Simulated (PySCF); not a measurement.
From one molecule to another.

First species: C5H7FOSi.
Numbering: `[CH3:1][O:2]/[C:3]([F:4])=[CH:5]\[C:6]#[C:7][SiH3:8]` (hydrogens: H9, H10, H11 on C1; H12 on C5; H13, H14, H15 on Si8)

Second species: C2H6F2O2Si2.
SMILES: `C=C(O[SiH3])O[SiH](F)F`

Levels: wB97X-D/def2-SVPD for dipole moment, HOMO energy, LUMO energy, HOMO–LUMO gap, static isotropic polarisability and electronic spatial extent ⟨r²⟩ about the centre of nuclear charge; TDDFT wB97X-D/def2-SVPD for lowest singlet excitation; TDA wB97X-D/def2-SVPD for lowest triplet excitation (Tamm–Dancoff); GFN2-xTB for rotational constant A and rotational constant C. Geometries: GFN2-xTB. Each species is one conformer at its optimised geometry, gas phase, non-relativistic unless stated. Electronic properties by PySCF.

The conformers computed, where there is a choice (atom-mapped SMILES and torsion angles):
- `[CH3:1][O:2]/[C:3]([F:4])=[CH:5]\[C:6]#[C:7][SiH3:8]`: C1–O2–C3–F4 0°
- `[CH2:1]=[C:2]([O:3][SiH3:4])[O:5][SiH:6]([F:7])[F:8]`: C1–C2–O3–Si4 -7°, C1–C2–O5–Si6 178°, C2–O5–Si6–F7 -68°

Values for the first species:

| Item | Value |
| --- | --- |
| Dipole moment | 2.56 D |
| HOMO energy | -8.18 eV |
| LUMO energy | 1.10 eV |
| HOMO–LUMO gap | 9.28 eV |
| Lowest singlet excitation | 5.28 eV |
| Lowest triplet excitation (Tamm–Dancoff) | 3.48 eV |
| Static isotropic polarisability | 100.3 au |
| Electronic spatial extent ⟨r²⟩ about the centre of nuclear charge | 1977 bohr² |
| Rotational constant A | 4.387 GHz |
| Rotational constant C | 0.536 GHz |

**Question.** Estimate the same properties for the second species, and the change in each.

**Answer.** 
```csv
property,first,second,second less first
dipole moment,2.56 D,3.32 D,+0.76 D
HOMO energy,-8.18 eV,-8.93 eV,-0.75 eV
LUMO energy,1.10 eV,1.48 eV,+0.38 eV
HOMO–LUMO gap,9.28 eV,10.41 eV,+1.13 eV
lowest singlet excitation,5.28 eV,6.26 eV,+0.98 eV
lowest triplet excitation (Tamm–Dancoff),3.48 eV,4.63 eV,+1.15 eV
static isotropic polarisability,100.3 au,78.4 au,-21.9 au
electronic spatial extent ⟨r²⟩ about the centre of nuclear charge,1977 bohr²,1621 bohr²,-356 bohr²
rotational constant A,4.387 GHz,2.748 GHz,-1.639 GHz
rotational constant C,0.536 GHz,0.669 GHz,+0.133 GHz
```

On the first: The vertical singlet–triplet gap S1 − T1 is 1.80 eV (TDDFT singlet less Tamm–Dancoff triplet). S1 lies 4.00 eV below the HOMO–LUMO gap.

On the second: The 8 singlets span 6.26 to 8.21 eV, and their oscillator strengths add up to 0.45.

Of two timed runs behind this (TDDFT wB97X-D/def2-SVPD; inputs of 14 to 15 atoms), the shorter took 55 s of wall time and the longer 1.9 min, on one thread of Arm Neoverse N1 or Arm Neoverse V2. The hosts were shared, so the times are rough.
